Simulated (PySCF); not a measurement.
# Structure elucidation problem

The spectra below were simulated for a compound C₅H₆F₄Si.

1H NMR (400 MHz, computed): δ 5.33 (m, 1H), 5.05 (m, 1H), 5.05 (m, 1H), 3.16 (m, 1H), 3.10 (m, 1H), 3.04 (m, 1H).

13C{1H} NMR (computed): δ 164.3 (C), 139.6 (C), 90.4 (CH), 38.6 (CH2), 23.3 (CH).

How the numbers were obtained: GFN2-xTB geometry, shieldings: GIAO PBE0/pcSseg-1, in PySCF (no relativistic terms, isolated molecule, single conformer).

Scale: TMS for 1H, 13C (reference shieldings calculated alike).

Question: Which candidate is it?
A. C=C[Si@@H]1C[C@@]1(F)C(F)(F)F
B. FC(F)=C(F)[C@@H]1C[C@@H](F)[SiH2]1
C. C=C[Si@@H]1C[C@]1(F)C(F)(F)F
D. F/C=C1\C[C@H](C(F)(F)F)[SiH2]1
E. FC(F)=C(F)[C@@H]1C[C@H](F)[SiH2]1

Answer: B. 

1. The formula gives 2 degrees of unsaturation (1 ring in the answer).
2. 5 carbon signals for 5 carbons: no two carbons are equivalent.
3. Carbon types of the structure: 2 × C, 2 × CH, 1 × CH2, leaving 2 H on heteroatoms.
4. δC 164.3, 139.6: fully substituted alkene carbon; the olefinic region.
5. δC 90.4: sp3 CH bonded to F and Si; deshielded by the electronegative neighbour.
6. δC 38.6: sp3 CH2 in a ring; saturated and bonded to C and H only.
7. δH 5.33: hydrogen on an sp3 CH bonded to F and Si; its carbon carries F, which withdraws density.
8. δH 3.16: hydrogen on an allylic sp3 CH bonded to Si; allylic position.

The others: F/C=C1\C[C@H](C(F)(F)F)[SiH2]1 has carbons computed at 162.5, 138.8, 116.0, 29.5, 29.3; FC(F)=C(F)[C@@H]1C[C@H](F)[SiH2]1 has carbons computed at 165.1, 138.2, 86.8, 37.7, 18.5; C=C[Si@@H]1C[C@@]1(F)C(F)(F)F has carbons computed at 148.8, 135.8, 135.5, 86.6, 11.6, with a different DEPT pattern; C=C[Si@@H]1C[C@]1(F)C(F)(F)F has carbons computed at 149.4, 136.4, 136.2, 86.5, 11.9, with a different DEPT pattern.

Splittings by 19F in the carbon and heteronuclear signals aren't shown, as no couplings were computed. Shifts are as computed. Against solution values, carbons near 30 ppm lie about +3 ppm off and those near 130 ppm about +5 ppm. Of 1309 compounds with measured shifts, 239 miss one by over three times the rms of a fit or turn the order of signals round; such compounds aren't used in these exercises. No couplings were computed; multiplicities are counted from neighbouring protons, with m where these are inequivalent, close in shift, in a saturated or five-membered ring or joined by F or P, and br s for small geminal =CH2 splittings.

Timing: 5 timed runs behind this (PBE0/pcSseg-1 NMR shielding; inputs of 16 atoms) took 67 to 85 s of wall time each (median 70 s), on one thread of Arm Neoverse N1. The hosts were shared with other jobs.
